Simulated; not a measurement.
Reaction 8 R1 + R2 → P1 + 6 P2, each structure at its B3LYP-D3(BJ)/def2-TZVP stationary point, reached from a drawn start (curvature not checked).
R1: H atom, charge 0, multiplicity 2.
P1: H2S (SMILES S), charge 0, multiplicity 1.
P2: HF (SMILES F), charge 0, multiplicity 1.
R2, F6S (SMILES F[S](F)(F)(F)(F)F) (charge 0, multiplicity 1):
```xyz
7

S      0.000     0.000     0.000
F      1.578     0.000     0.000
F     -1.578     0.000     0.000
F      0.000     1.578     0.000
F      0.000    -1.578     0.000
F      0.000     0.000     1.578
F      0.000     0.000    -1.578
```

P less R. No zero-point or thermal terms.

Cores are frozen in the correlated methods.

Programs: an electronic-structure code (Gaussian orbitals). No computed number here is a measurement.

| level | reaction energy (kcal/mol) |
|---|---|
| SVWN5/def2-TZVPP | -524.41 |
| B97M-V/def2-TZVPP | -523.76 |
| BHLYP/def2-TZVPP | -551.59 |
| wB97X-V/def2-TZVPP | -529.54 |
| B2PLYP/def2-TZVPP | -546.87 |
| MP2/cc-pV(T+d)Z | -523.49 |
| SCS-MP2/cc-pV(T+d)Z | … |
| SCS-MP2/cc-pV(Q+d)Z | … |
| CCSD/cc-pV(D+d)Z | … |

### Question
Some entries are withheld; supply them.

### Answer

- SCS-MP2/cc-pV(T+d)Z, reaction energy (kcal/mol): -540.98
- SCS-MP2/cc-pV(Q+d)Z, reaction energy (kcal/mol): -548.19
- CCSD/cc-pV(D+d)Z, reaction energy (kcal/mol): -555.03

The program is a first-principles code.
